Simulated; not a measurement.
A set of 12 reactions (ligand exchange), with CCSD(T)/CBS values in kJ/mol:

```
                                                                          reaction      ΔE
     `O[SiH2]/C=C\[SiH](O)O` + `N[SiH](O)O` → `O[SiH2]N[SiH](O)O` + `C=C[SiH](O)O`   -79.5
                                         `[Cl][InH2]` + CH₃SH → `C[S][InH2]` + HCl    35.9
          `[SiH3]OB1N[SiH2]1` + `[OH][Sn][F]` → `[F][Sn][O][SiH3]` + `OB1N[SiH2]1`   -14.7
                   `BO[SiH2][GeH2][F]` + `CB(N)N` → `BNB(C)N` + `O[SiH2][GeH2][F]`     1.4
      `C[Si](O)([SiH3])S` + `N=C1C[SiH2]1` → `[SiH3]/N=C1\C[SiH2]1` + `C[SiH](O)S`   -38.4
                                       `BC(=N)CS` + `N=CCl` → `B/N=C\Cl` + `N=CCS`  -105.1
                                             `CCB(Cl)Cl` + H–F → `FB(Cl)Cl` + `CC`  -118.5
                                        `CC([SiH3])=S` + HCl → `[SiH3]Cl` + `CC=S`   -98.6
                  `B/C=C(\F)[SiH3]` + `[OH][GeH3]` → `B[O][GeH3]` + `C=C(F)[SiH3]`  -119.4
`[SiH3]S[SiH]1CO1` + `[OH][Mg][O][SiH3]` → `[SiH3][O][Mg][O][SiH3]` + `S[SiH]1CO1`   -62.6
                           `CC1([SiH3])BO1` + `CC(N)O` → `CC(O)N[SiH3]` + `CC1BO1`   -51.8
                                     `BO[SiH](C)F` + `BBO` → `BBO[SiH](C)F` + `BO`    -1.7
```

Calculated with an electronic-structure code (gas phase, PBE0-D4/def2-TZVP geometries, no zero-point term in ΔE). CBS: MP2 limit from def2 TZ/QZ plus the TZ coupled-cluster correction, frozen cores. Small cases extrapolate CCSD(T) itself. Double bonds are as drawn, so ΔE can hold a change between cis and trans. Functionals use def2-TZVPP. B3LYP here is the variant with VWN-RPA as its local correlation; programs differ in this. Elements past krypton have def2 core potentials. For Ge, In, Mg, Sn outer-core shells are correlated without core-valence functions, which leaves a few kJ/mol of doubt a bond. Scalar relativity is left out up to krypton. One conformer a species, not always the lowest. Close contacts that the SMILES don't draw, and that count in the energies: S···B 2.14 Å in `BC(=N)CS`.

Task: Give the mean, mean absolute and largest difference (level minus CCSD(T)/CBS, kJ/mol) for: r2SCAN-D4, PBE0-D4, B3LYP-D4, ωB97X-V, ωB97M-V, B2PLYP, PBE0, B3LYP, HF/def2-TZVPP, CCSD/def2-TZVPP, CCSD(T)/def2-TZVPP, HF/def2-QZVPP, SCS-MP2/def2-QZVPP, HF/CBS(def2). (An estimate is asked.)

Result: the program gave:
```
             level   mean  mean absolute  largest
         r2SCAN-D4    0.3            3.5    -12.8
           PBE0-D4    3.4            4.4     14.2
          B3LYP-D4   -1.5            3.8    -16.9
           ωB97X-V    0.0            2.9     -9.1
           ωB97M-V   -0.8            2.6     -8.6
            B2PLYP   -3.4            5.0    -15.8
              PBE0    2.0            4.5     10.6
             B3LYP   -4.1            6.7    -23.9
     HF/def2-TZVPP  -10.2           17.6    -37.9
   CCSD/def2-TZVPP   -2.1            3.5     -7.9
CCSD(T)/def2-TZVPP   -0.6            1.2     -5.0
     HF/def2-QZVPP  -10.6           18.3    -38.2
SCS-MP2/def2-QZVPP   -2.4            3.8    -10.7
      HF/CBS(def2)  -10.7           18.4    -38.2
```

The largest T1 diagnostic in the set is 0.018, for `[OH][Sn][F]` (customary mark 0.02).

CCSD(T)/CBS is a level of theory with its own doubt, and the functionals carry their triple-zeta basis error, so these figures describe this set and don't rank the functionals.

Wall-clock times of runs on species here (2 to 15 atoms): PBE0-D4/def2-TZVPP single point (47 runs), 0.15 to 7 s each on 2 to 4 threads, plus one NVIDIA H100 GPU for 2 of the runs; r2SCAN-D4/def2-TZVPP single point (47 runs), 0.5 to 10 s each on 2 to 4 threads, plus one NVIDIA H100 GPU for 2 of the runs; B97M-V/def2-TZVPP single point (35 runs), 0.45 to 21 s each on 2 to 4 threads, plus one NVIDIA H100 GPU for one of the runs; MP2/def2-QZVPP single point (33 runs), 6.5 to 39 s each on 2 to 4 threads, plus one NVIDIA H100 GPU for 2 of the runs; PBE0-D4/def2-TZVP relaxation (47 runs), 0.65 s to 2.6 min each on 2 to 4 threads, plus one NVIDIA H100 GPU for 2 of the runs; PBE0-D4/def2-TZVP vibrational analysis (34 runs), 1.2 s to 3.8 min each on 2 to 4 threads, plus one NVIDIA H100 GPU for one of the runs. They ran on various AMD EPYC, Arm Neoverse and Intel Xeon processors (where recorded). Some hosts and some GPUs were shared, so the times are rough. The program was a development build.
